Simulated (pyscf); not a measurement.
O=Hf(OH)–SH → HO–Hf(OH)=S (hydrogen shift; singlet surface; H–S broken, H–O formed). Optimised with ωB97X-D3(BJ)/def2-SVP in PySCF. MP2 and CC: frozen core, UHF for open shells. ΔMP2 is the change of the MP2 total energy from the triple- to the quadruple-zeta basis. Energies in eV from one minimum of the reactant; the descent from the saddle ends in a slightly lower one.

```tsv
level	barrier	reaction energy
r²SCAN/def2-TZVP	0.92	-0.42
M06-2X/def2-TZVP	1.09	-0.55
ωB97M-D3(BJ)/def2-TZVP	[?]	-0.43
HF/def2-TZVP	1.60	-0.78
MP2/def2-QZVPP	1.00	-0.30
CCSD/def2-TZVPP	1.20	-0.48
CCSD(T)/def2-TZVPP + ΔMP2(QZVPP)	[?]	[?]
```

### Question
Fill in the missing entries.

### Answer

- ωB97M-D3(BJ)/def2-TZVP, barrier: 1.16
- CCSD(T)/def2-TZVPP + ΔMP2(QZVPP), barrier: 1.05
- CCSD(T)/def2-TZVPP + ΔMP2(QZVPP), reaction energy: -0.45

At the saddle there is also a short H–Hf contact that neither side keeps: H passes from S to O within a four-membered Hf–O–H–S ring, which brings it near the metal. The contact alone doesn't show that Hf assists the step. This is the saddle that the search found; another between the same sides may lie lower. The CCSD(T) − MP2 part came from the unnamed code, without density fitting, on the same reference. The frozen core leaves the outer d or s,p core shells of the metals and heavy elements correlated in the MP2 and CC values, and def2-TZVPP describes them poorly, which can shift differences by a few kcal/mol. Elements past Kr carry the def2 core potentials, without spin-orbit coupling.
